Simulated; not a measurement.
Values are calculated unless marked as measured or tabulated.
Problem. The mean radii <r> (bohr) of the occupied orbitals of an atom or ion are listed with their occupations. Code: a radial shooting solver on a logarithmic mesh with Libxc functionals. Model: Dirac Kohn-Sham, PBEsol, spin-unpolarised, spherical densities, finite nucleus; Fermi nuclear charge, rms radius of each element as measured or else 0.836 A^(1/3) + 0.57 fm.

orbital  occ.      <r>
1s1/2       2  0.01302
2s1/2       2  0.05381
2p1/2       2  0.04334
2p3/2       4  0.05398
3s1/2       2   0.1403
3p1/2       2   0.1314
3p3/2       4   0.1505
3d3/2       4   0.1295
3d5/2       6   0.1351
4s1/2       2   0.3040
4p1/2       2   0.3015
4p3/2       4   0.3389
4d3/2       4   0.3342
4d5/2       6   0.3452
4f5/2       6   0.3314
4f7/2       8   0.3367
5s1/2       2   0.6271
5p1/2       2   0.6494
5p3/2       4   0.7294
5d3/2       4   0.8096
5d5/2       6   0.8378
6s1/2       2    1.391
6p1/2       2    1.560
6p3/2       4    1.829
7s1/2       2    4.070
5f5/2       6    1.353
5f7/2       1    1.425

Name the element and its charge. Open shells, if any, fill j = l - 1/2 first.

Solution. Z = 95, americium, charge 0: Am in [Rn] 5f7 7s2. The 1s radius gives Z: for a bare nucleus <r> = (2 gamma + 1)/(2Z) with gamma = sqrt(1 - (Z/c)^2), 0.01285 bohr for Z = 95, and screening makes it slightly larger (0.01302 here). The occupations add up to 95, and the charge is Z minus that.

Timing: the calculation behind this needed 0.21 s of wall time on one thread (processor not recorded).
